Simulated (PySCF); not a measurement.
Geometries of 2 isomers of C3H2BrNO, from PBE0-D3(BJ)/def2-SVP geometry optimisation, gas phase (PySCF 2.14.0). One conformer each, no zero-point energy, no frequencies.

Task: Which isomer lies lower at this level?
A.
```xyz
8
angstrom
Br     2.774    0.091    0.567
C      0.965   -0.119    0.271
C      0.040    0.686   -0.328
C     -1.145   -0.088   -0.210
N     -0.932   -1.227    0.396
O      0.400   -1.246    0.699
H      0.188    1.664   -0.774
H     -2.152    0.153   -0.550
```
B.
```xyz
8
angstrom
Br     2.402   -1.212    0.023
C      0.715   -0.433    0.043
C      0.413    0.895    0.057
O     -0.938    0.987    0.067
C     -1.376   -0.281    0.059
N     -0.439   -1.170    0.045
H      0.991    1.813    0.061
H     -2.453   -0.437    0.066
```

Result: B. That is `Brc1cocn1`, 25.7 kcal/mol below the other.

```json
{"SMILES": "Brc1cocn1", "atoms numbered as above": "[Br:1][c:2]1[cH:3][o:4][cH:5][n:6]1", "E (Eh)": "-2818.56773", "relative (kcal/mol)": "0.0", "relative (kJ/mol)": "0.0", "dipole (D)": "2.07"}
{"SMILES": "Brc1ccno1", "atoms numbered as above": "[Br:1][c:2]1[cH:3][cH:4][n:5][o:6]1", "E (Eh)": "-2818.52678", "relative (kcal/mol)": "25.7", "relative (kJ/mol)": "107.5", "dipole (D)": "2.73"}
```

As drawn, the higher has an N–O linkage, which the lower lacks.

Time and hardware: of two timed runs behind this (PBE0-D3(BJ)/def2-SVP geometry optimisation; inputs of 8 atoms), the shorter took 23 s of wall time and the longer 51 s, on one thread of Arm Neoverse V1 (where recorded). Some hosts were shared with other jobs.
